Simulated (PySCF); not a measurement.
A geometry optimisation on W(CO)6 (`[O+]#[C-]->[W](<-[C-]#[O+])(<-[C-]#[O+])(<-[C-]#[O+])(<-[C-]#[O+])<-[C-]#[O+]`).

Method: PBE0-D3(BJ)/def2-SVP geometry optimisation, gas phase, def2 core potentials past Kr (PySCF 2.14.0). Start geometry: GFN2-xTB. The input is one job of a driver script: a line of settings, then coordinates in Å.

Input:
```
{"job": {"xc": "PBE0", "basis": "def2-SVP", "d3": "d3bj", "grid": 1, "maxiter": 30, "shake": 0.03, "kind": "geom"}, "charge": 0, "multiplicity": 1}
W      0.061730    -0.077160     0.012250
C     -0.027310    -0.016710     2.003520
O     -0.078710    -0.011510     3.120960
C      0.109490     0.010360    -2.021220
O      0.007440    -0.012110    -3.178930
C      1.999270     0.022910    -0.001240
O      3.176500     0.007520     0.008260
C     -1.963570     0.007180    -0.022930
O     -3.152110     0.001310     0.046090
C     -0.017730     2.002610     0.033030
O     -0.043900     3.137830     0.032020
C      0.028220    -2.007730     0.018730
O     -0.068680    -3.116640    -0.028340
```

Q: Give the output.

A: 
```
step   0  E = -745.93020261  max force = 0.122604
step   1  E = -745.96340864  max force = 0.025548
step   2  E = -745.96498391  max force = 0.011963
step   3  E = -745.96556851  max force = 0.006099
step   4  E = -745.96576063  max force = 0.002925
step   5  E = -745.96579868  max force = 0.000568
step   6  E = -745.96581711  max force = 0.000522
step   7  E = -745.96581877  max force = 0.000371
optimisation converged
```

Energies in Eh; «max force» is the largest Cartesian gradient component in Eh/bohr.

Q: How much energy does the optimisation release, in kcal/mol?

A: E(step 0) − E(last step) = 0.035616 Eh, which is 22.3 kcal/mol.

Summary of the converged run: final energy -745.96582 Eh after 7 steps; dipole 0.01 D.

Q: Where do the atoms end?

A: 0.089 Å rms from the input after alignment:
```
atom  x, y, z in Å
W1     0.0029   -0.0042    0.0018
C2    -0.0161   -0.0150    2.0741
O3    -0.0304   -0.0209    3.2159
C4     0.0196    0.0075   -2.0703
O5     0.0295    0.0152   -3.2121
C6     2.0754    0.0020    0.0203
O7     3.2172    0.0053    0.0312
C8    -2.0692   -0.0097   -0.0178
O9    -3.2110   -0.0139   -0.0311
C10    0.0024    2.0678    0.0120
O11   -0.0001    3.2096    0.0177
C12    0.0043   -2.0770   -0.0077
O13    0.0061   -3.2187   -0.0118
```

On 2 threads, Intel Xeon Platinum 8375C at 2.90 GHz (x86_64) (shared host), this took 2.6 min wall, 6.1 min CPU and 1.0 GiB of memory at its peak.
Labels such as C1 count atoms from 1, the log's own numbers from 0.
